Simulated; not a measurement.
All-electron atom: No61+ in [Ar] 3d10 4s2 4p4 4d5 4f2 (not the ground configuration).

Method: scalar-relativistic Kohn-Sham, LDA (Slater exchange, Perdew-Wang correlation), spin-unpolarised, spherical densities, finite nucleus; Fermi nuclear charge, rms radius 5.9 fm (estimated from 0.836 A^(1/3) + 0.57 fm); computed with a radial shooting solver on a logarithmic mesh with Libxc functionals.

Energy parts (eV):
total: -910384.54
kinetic: 1142735.58
electron-nucleus: -2206666.35
Hartree: 164564.80
exchange-correlation: -11018.57

Orbitals (lengths in bohr, moments of r in powers of bohr; <r^-3> diverges for s and p1/2; r(90%) holds 90 % of the orbital's charge):
orbital,occ.,eigenvalue (eV),<r^2>,<r^-3>,r(90%),<1/r>
1s,2,-153400.5,0.0001929,-,0.0218,149.7
2s,2,-32728.65,0.002836,-,0.0765,35.40
2p,6,-26788.59,0.002700,74830,0.0769,27.65
3s,2,-11015.73,0.01790,-,0.184,13.03
3p,6,-9388.952,0.01992,19460,0.196,10.90
3d,10,-8229.645,0.01659,1951,0.184,9.975
4s,2,-5096.456,0.07164,-,0.358,6.180
4p,4,-4508.342,0.08198,6641,0.384,5.387
4d,5,-4048.580,0.08200,659.7,0.389,4.972
4f,2,-3666.612,0.06730,166.6,0.360,4.679
5s,0,-2916.477,0.2088,-,0.600,3.534
5p,0,-2649.785,0.2371,2970,0.640,3.175

The highest occupied level is 4f at -3666.6 eV. Summed over all electrons, <r^2> = 1.359 bohr^2, which gives a Langevin (diamagnetic) susceptibility term of -1.08 x 10^-6 cm^3/mol. The density falls to 0.001 e/bohr^3 at r = 0.76 bohr. The electron density at the nucleus is 1.628e+07 e/bohr^3 (large components only).

Cost: the calculation behind this took 0.11 s of wall time on one thread of Arm Neoverse V2. The host was shared with other jobs.
